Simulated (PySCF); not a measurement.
CH6SiTe, singlet, at a GFN2-xTB geometry (all electrons, no relativity), with bond 7-6 at 2.4 times its length. Base run: CASSCF(4,4)/STO-3G (PySCF).

Input for PySCF:
```python
from pyscf import gto, scf, mcscf
import numpy

mol = gto.Mole()
mol.atom = '''
    Te    0.036269    0.262083    0.546417
    C     0.949811    1.452528   -1.008420
    H     1.337720    2.356820   -0.562147
    H     0.219325    1.715192   -1.761445
    H     1.762719    0.910283   -1.471818
    Si   -0.616804   -1.542173   -1.038896
    H     2.173172   -3.049922   -2.543228
    H    -1.475374   -1.037644   -2.109494
    H    -1.339664   -2.527298   -0.248000
'''
mol.basis = 'sto-3g'
mol.charge = 0
mol.spin = 0
mol.verbose = 4
mol.build()

mf = scf.RHF(mol)
mf.kernel()
mc = mcscf.CASSCF(mf, 4, 4)
mc.fix_spin_(ss=0.0)
mc.kernel()
occ = numpy.linalg.eigvalsh(mc.fcisolver.make_rdm1(mc.ci, mc.ncas, mc.nelecas))[::-1]
ss = mc.fcisolver.spin_square(mc.ci, mc.ncas, mc.nelecas)[0]
print('natural occupations', occ.round(4), ' <S^2>', round(ss, 4))
```

Variants of this job, named by their change:

```tsv
change	ΔE vs base (mEh)	natural occupations	<S^2> of the state
base	0.000	1.98 1.14 0.86 0.02	0.00
correction = SC-NEVPT2	___	1.98 1.14 0.86 0.02	0.00
start = MP2 natural orbitals	-8.639	1.96 1.14 0.86 0.04	0.00
state_average = 2 states	___	-	-
active space = 2 electrons, 4 orbitals	8.969	1.14 0.86 0.00 0.00	0.00
active space = 2 electrons, 2 orbitals	8.970	1.14 0.86	0.00
active space = 4 electrons, 6 orbitals	-9.081	1.96 1.14 0.86 0.04 0.00 0.00	0.00
solver = newton	0.000	1.98 1.14 0.86 0.02	0.00
active space = 8 electrons, 6 orbitals	-10.045	2.00 2.00 1.96 1.14 0.86 0.04	0.00
fix_spin_ = off	0.000	1.98 1.14 0.86 0.02	0.00
active space = 4 electrons, 3 orbitals	8.960	2.00 1.14 0.86	0.00
```

**Question.** Some entries are withheld; supply them.

**Answer.** 
- correction = SC-NEVPT2, ΔE vs base (mEh): -97.044
- state_average = 2 states, ΔE vs base (mEh): 14.075

Active orbitals are taken around the Fermi level unless the row says otherwise; CASSCF can end in different local minima, and two programs can end on different orbitals. State-averaged rows give the lowest state.
